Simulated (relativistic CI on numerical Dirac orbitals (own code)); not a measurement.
## Energy levels of Db LXII

Calculated at this level of theory: Dirac-Coulomb-Breit CI, KLI orbitals optimised for each configuration, model QED, unscaled Slater integrals (own radial code, finite nucleus).

Configuration list (outside the closed core [Ar] 3d10): 4s2 4p6 4d8, 4s2 4p6 4d7 4f, 4s2 4p5 4d9, 4s2 4p5 4d8 4f, 4s 4p6 4d9, 4s 4p6 4d8 4f, 4s2 4p6 4d7 5s, 4s2 4p6 4d6 4f 5s, 4s2 4p6 4d7 5p, 4s2 4p5 4d8 5s, 4s2 4p6 4d7 5f, 4s2 4p6 4d6 5s 5p, 4p6 4d9 4f, 4s2 4p6 4d7 6p, 4s 4p6 4d8 5p, 4p6 4d9 5p, 4p6 4d10, 4p5 4d10 4f, 4p6 4d9 5s, 4p5 4d10 5s, 4p5 4d9 4f 5s. Double excitations out of closed p, d and f shells are left out; levels of such configurations are missing from the list, as are those of other unlisted configurations, and high levels can miss mixing partners.

The lowest level is 4s2 4p6 4d8 3F_4, with 83 % of that term; Hund's rules for 4s2 4p6 4d8 give 3F with J = 4, in agreement.

| No. | Configuration | Term | J | E (10³ cm⁻¹) | % | Lifetime (s) |
| --- | --- | --- | --- | --- | --- | --- |
| 1 | 4s2 4p6 4d8 | 3F | 4 | 0.0 | 83 |  |
| 2 | 4s2 4p6 4d8 | 1D | 2 | 49.0 | 48 | 2.42e+01 |
| 3 | 4s2 4p6 4d8 | 1S | 0 | 169.3 | 55 | 6.44e-02 |
| 4 | 4s2 4p6 4d8 | 3F | 3 | 872.2 | 100 | 6.55e-08 |
| 5 | 4s2 4p6 4d8 | 3P | 2 | 925.0 | 51 | 1.14e-07 |
| 6 | 4s2 4p6 4d8 | 3P | 1 | 949.4 | 100 | 9.21e-08 |
| 7 | 4s2 4p6 4d8 | 1G | 4 | 950.1 | 83 | 2.50e-07 |
| 8 | 4s2 4p6 4d8 | 3F | 2 | 1785.4 | 64 | 4.36e-08 |
| 9 | 4s2 4p6 4d8 | 3P | 0 | 1920.3 | 55 | 3.74e-08 |
| 10 | 4d7(2G) 4f | 3G° | 4 | 2749.1 | 29 | 1.82e-10 |
| 11 | 4d7(4F) 4f | 5G° | 5 | 2771.3 | 25 | 3.36e-10 |
| 12 | 4d7(2G) 4f | 3F° | 3 | 2782.3 | 22 | 5.48e-11 |
| 13 | 4d7(2G) 4f | 3P° | 2 | 2785.8 | 26 | 3.40e-10 |
| 14 | 4d7(2D) 4f | 3F° | 2 | 2798.9 | 45 | 9.21e-11 |
| 15 | 4d7(4F) 4f | 3H° | 6 | 2799.6 | 25 | 3.96e-04 |
| 16 | 4d7(4F) 4f | 3I° | 7 | 2804.1 | 34 | 3.50e-02 |
| 17 | 4d7(2P) 4f | 3D° | 1 | 2821.3 | 61 | 7.50e-11 |
| 18 | 4d7(2P) 4f | 3G° | 4 | 2835.3 | 30 | 4.21e-09 |
| 19 | 4d7(2D) 4f | 3G° | 3 | 2854.3 | 31 | 1.13e-09 |
| 20 | 4d7(2D) 4f | 3P° | 0 | 2881.7 | 63 | 8.47e-09 |
| 21 | 4d7(2D) 4f | 3F° | 3 | 2919.0 | 33 | 5.30e-09 |
| 22 | 4d7(2D) 4f | 3H° | 5 | 2925.0 | 27 | 4.42e-09 |
| 23 | 4d7(2D) 4f | 3P° | 1 | 2938.4 | 33 | 2.18e-10 |
| 24 | 4d7(2D) 4f | 3G° | 4 | 2950.1 | 28 | 2.11e-08 |
| 25 | 4d7(2D) 4f | 3D° | 2 | 2950.7 | 30 | 8.89e-10 |
| 26 | 4d7(2G) 4f | 3H° | 6 | 3036.2 | 46 | 1.86e-06 |
| 27 | 4d7(4F) 4f | 5I° | 8 | 3047.6 | 52 | 5.59e-06 |
| 28 | 4d7(4F) 4f | 3D° | 2 | 3068.0 | 32 | 1.21e-09 |
| 29 | 4d7(2G) 4f | 3I° | 7 | 3071.0 | 43 | 4.02e-06 |
| 30 | 4d7(2G) 4f | 3D° | 3 | 3082.9 | 31 | 1.74e-11 |
| 31 | 4d7(2P) 4f | 3G° | 5 | 3112.1 | 51 | 1.13e-08 |
| 32 | 4d7(2P) 4f | 3F° | 4 | 3133.2 | 42 | 7.89e-11 |
| 33 | 4s2 4p6 4d7 4f | 3D° | 2 | 3164.4 | 22 | 8.52e-12 |
| 34 | 4d7(2D) 4f | 3H° | 6 | 3179.2 | 52 | 4.28e-06 |
| 35 | 4d7(2D) 4f | 3F° | 4 | 3181.3 | 36 | 5.88e-12 |
| 36 | 4d7(2G) 4f | 3F° | 4 | 3222.8 | 30 | 3.53e-12 |
| 37 | 4d7(2D) 4f | 3P° | 2 | 3228.3 | 28 | 1.37e-10 |
| 38 | 4d7(2G) 4f | 3P° | 1 | 3238.2 | 32 | 2.76e-12 |
| 39 | 4d7(2D) 4f | 3G° | 5 | 3256.7 | 41 | 2.61e-11 |
| 40 | 4d7(2D) 4f | 3G° | 5 | 3265.7 | 28 | 9.47e-13 |
| 41 | 4d7(2D) 4f | 3D° | 3 | 3267.3 | 38 | 2.53e-11 |
| 42 | 4d7(2D) 4f | 3F° | 3 | 3311.8 | 24 | 9.22e-13 |
| 43 | 4s2 4p5 4d9 | 3F° | 4 | 3377.7 | 70 | 1.73e-12 |
| 44 | 4d7(2D) 4f | 3D° | 1 | 3377.9 | 30 | 1.12e-12 |
| 45 | 4s2 4p5 4d9 | 1D° | 2 | 3416.7 | 29 | 1.20e-12 |
| 46 | 4s2 4p5 4d9 | 3D° | 3 | 3427.7 | 46 | 1.41e-12 |
| 47 | 4s2 4p5 4d9 | 1P° | 1 | 3523.4 | 33 | 1.40e-12 |
| 48 | 4d7(4F) 4f | 5G° | 3 | 3593.2 | 47 | 6.93e-11 |
| 49 | 4d7(4F) 4f | 5F° | 2 | 3620.4 | 32 | 9.28e-11 |
| 50 | 4d7(4F) 4f | 5G° | 4 | 3623.8 | 37 | 3.95e-10 |
| 51 | 4d7(4P) 4f | 5D° | 1 | 3642.1 | 42 | 3.27e-11 |
| 52 | 4d7(4P) 4f | 5D° | 0 | 3650.7 | 67 | 5.96e-11 |
| 53 | 4d7(4F) 4f | 5I° | 6 | 3662.4 | 27 | 6.53e-08 |
| 54 | 4d7(2H) 4f | 1D° | 2 | 3663.7 | 20 | 3.04e-11 |
| 55 | 4d7(4F) 4f | 5H° | 5 | 3664.5 | 31 | 1.03e-10 |
| 56 | 4d7(2F) 4f | 3H° | 4 | 3666.3 | 48 | 4.72e-10 |
| 57 | 4s2 4p6 4d7 4f | 3D° | 2 | 3666.7 | 21 | 7.06e-11 |
| 58 | 4d7(2H) 4f | 3L° | 7 | 3679.0 | 36 | 1.34e-07 |
| 59 | 4d7(2D) 4f | 3G° | 3 | 3681.7 | 34 | 7.44e-11 |
| 60 | 4d7(2H) 4f | 3K° | 6 | 3685.8 | 28 | 1.26e-07 |
| 61 | 4d7(2H) 4f | 3G° | 3 | 3687.4 | 27 | 4.16e-11 |
| 62 | 4d7(2H) 4f | 3L° | 8 | 3691.6 | 51 | 1.42e-06 |
| 63 | 4d7(2G) 4f | 3I° | 5 | 3692.0 | 37 | 2.78e-11 |
| 64 | 4d7(4F) 4f | 5D° | 1 | 3693.1 | 38 | 5.55e-11 |
| 65 | 4d7(4P) 4f | 3D° | 3 | 3709.3 | 22 | 8.02e-11 |
| 66 | 4d7(2D) 4f | 3H° | 4 | 3722.3 | 29 | 1.10e-08 |
| 67 | 4d7(4P) 4f | 5G° | 2 | 3726.1 | 42 | 1.92e-10 |
| 68 | 4d7(2H) 4f | 3G° | 5 | 3728.7 | 39 | 3.43e-10 |
| 69 | 4d7(2H) 4f | 1I° | 6 | 3738.1 | 33 | 3.60e-07 |
| 70 | 4s2 4p6 4d7 4f | 3G° | 4 | 3739.8 | 25 | 6.32e-11 |

Energies count from the lowest computed level; ° marks odd parity; lifetimes are radiative, by E1, M1, E2, M2, E3 decay to levels of this space only. Percentages are summed over parent terms; the parents shown are those of the largest component, closed shells are left out there.

The mean weight of the leading LS term, summed over parents, in these 70 levels is 40 %, and that of the leading jj configuration (from the same eigenvectors) 94 %, so jj coupling describes them better and the LS labels are nominal.

At this charge energies of transitions that change n are usually good to better than 1 %, and those within a shell (Δn = 0) to a few per cent.

LS names give the leading component of a level, which can be under half, so a name can repeat, a term be missing and a line seem to break the LS rules.

Cost: the calculation behind this needed 2.1 s of wall time on one thread of Intel Xeon 6975P-C (Granite Rapids). The host was shared, so the time is rough.
